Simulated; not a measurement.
Species: Ra LXXXIV. Configuration: [He] 2s2 2p1.

Calculated with a radial shooting solver on a logarithmic mesh with Libxc functionals: non-relativistic Kohn-Sham, LB94 model potential, spin-polarised, spherical densities, point nucleus; open shells are filled with parallel spins first (spin-orbit coupling, left out, can overturn this in heavy ions); relativity is left out, which matters for an element this heavy.

Energy parts (Ry):
part                   energy
kinetic            20889.5217
electron-nucleus  -42182.1107
Hartree              570.3680
(The LB94 potential has no energy functional, so no total or exchange-correlation energy is given.)

Orbitals (lengths in bohr, moments of r in powers of bohr):
| orbital | occ. | eigenvalue (Ry) | <1/r> |
|---|---|---|---|
| 1s down | 1 | -7505.928 | 87.62 |
| 1s up | 1 | -7505.019 | 87.62 |
| 2s up | 1 | -1815.275 | 21.49 |
| 2s down | 1 | -1811.308 | 21.47 |
| 2p up | 1 | -1798.893 | 21.48 |
| 2p down | 0 | -1795.214 | 21.48 |
| 3s up | 0 | -797.9896 | 9.475 |
| 3s down | 0 | -796.8740 | 9.467 |
| 3p up | 0 | -792.9780 | 9.461 |
| 3p down | 0 | -791.9923 | 9.456 |

The highest occupied level is 2p up at -24475 eV. Spin moment in Bohr magnetons: 1. For comparison, the ionisation energy in NIST's Atomic Spectra Database is 28370 eV (theoretical). In exact Kohn-Sham theory the highest level is minus the ionisation energy, but local and semilocal functionals leave it too shallow, through self-interaction and a potential that decays too fast; potentials with the right tail come closer. The density falls to 0.001 e/bohr^3 at r = 0.26 bohr. Summed over all electrons, <r^2> = 0.01619 bohr^2, which gives a Langevin (diamagnetic) susceptibility term of -0.0128 x 10^-6 cm^3/mol. The spin density at the nucleus is 41.78 e/bohr^3 (1s -10.40, 2s 52.18).

The calculation behind this took 0.11 s of wall time on one thread (processor not recorded).
